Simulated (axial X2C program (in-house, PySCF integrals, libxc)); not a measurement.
## LiFr⁺: cheaper levels and CCSD(T), two-component

Computed with an in-house all-electron X2C program for linear molecules (integrals from PySCF). Two-component (2c) means X2C with spin–orbit coupling and atomic mean-field two-electron Coulomb and Gaunt terms. Basis: Fr dyall-cv3z [16s18p12d6f1g], Li dyall-cv3z [7s8p2d] (cores contracted in-house); Gaussian nuclei, density fitting, unrestricted open shells. Masses: Fr 223.020 u, Li 7.016 u.

State: Ω = 1/2 (⟨Sz⟩ = 0.50, ⟨Lz⟩ = 0.00 at HF); fragments Fr+ + Li.

| level | Re (Å) | ωe (cm⁻¹) | De (eV) |
| --- | --- | --- | --- |
| PBE0 | 4.249 | 119.6 | 0.419 |
| HF | 4.537 | 109.4 | 0.313 |
| MP2 | 4.337 | 122.4 | 0.403 |
| CCSD | 4.322 | 123.4 | 0.406 |
| B97-3 | 4.377 | 104.0 | 0.333 |

Correlated methods: 9 electrons correlated (number of frozen shells: Fr 5 s, 4 p, 3 d, 1 f; Li 1 s), 271 virtual spin orbitals or spinors in MP2, 77 natural virtuals in coupled cluster.

CCSD(T), same Hamiltonian and basis:

Re = 4.310 Å, ωe = 124.2 cm⁻¹, De = 0.42 eV; T1 = 0.008 (Lee–Taylor normalisation).

(1) Give the differences from CCSD(T) in the columns below.

The state is a single determinant with fixed occupations, the lowest that a limited PBE0 search found. De is counted from the lowest determinant-based energies of the atoms at the same level, without counterpoise correction. Density functionals use the spin component along the axis (collinear). CCSD and (T) use frozen natural virtuals with an MP2 correction for the truncation; (T) itself is uncorrected, so its De runs slightly low.

Results:

(1) 

```
level  ΔRe (Å)  Δωe (cm⁻¹)  ΔDe (eV)
 PBE0   -0.061        -4.6      0.00
   HF    0.227       -14.8     -0.11
  MP2    0.027        -1.8     -0.02
 CCSD    0.012        -0.8     -0.01
B97-3    0.067       -20.2     -0.09
```

Timing: 5 timed runs behind this (inputs of 2 atoms) took 8.4 to 19 s of wall time each (median 10 s), on one thread of Arm Neoverse V1. The hosts were shared with other jobs, which can slow a run.
